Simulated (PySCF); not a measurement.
Input for PySCF:
```python
from pyscf import gto, scf, dft

mol = gto.Mole()
mol.atom = '''
    C    -2.343438    0.719451   -0.089278
    C    -1.016772    0.131084    0.168713
    C    -0.561702   -1.271335   -0.077613
    O     0.847396   -1.143369   -0.124755
    C     1.201217    0.150495    0.024826
    O     2.316758    0.557490    0.023362
    O     0.103199    0.919185    0.177826
    H    -2.388729    1.714259    0.346304
    H    -3.119451    0.093486    0.346234
    H    -2.548062    0.811784   -1.162745
    H    -0.831970   -1.970450    0.727661
    H    -0.926440   -1.693699   -1.028799
'''
mol.basis = '3-21g'
mol.charge = 0
mol.spin = 1
mol.verbose = 4
mol.build()

mf = dft.UKS(mol)
mf.xc = 'm062x'
mf.kernel()
```

Question: Predict the number of basis functions from M062X/3-21G (PySCF).

Answer: 73

Question: Predict the HOMO energy from M062X/3-21G.

Answer: -6.55 eV

Question: Predict the <S^2> from M062X/3-21G.

Answer: 0.754

Question: What is the computed Mulliken (on the basis functions themselves) charges in atom order (M062X/3-21G)?

Answer: C1 -0.64, C2 0.24, C3 -0.16, O4 -0.55, C5 0.96, O6 -0.48, O7 -0.55, H8 0.25, H9 0.23, H10 0.22, H11 0.25, H12 0.24

These values belong to the state on which the SCF converged, which isn't shown to be the lowest.

Question: Roughly what does it cost on one core?

Answer: very roughly 27 core-seconds.
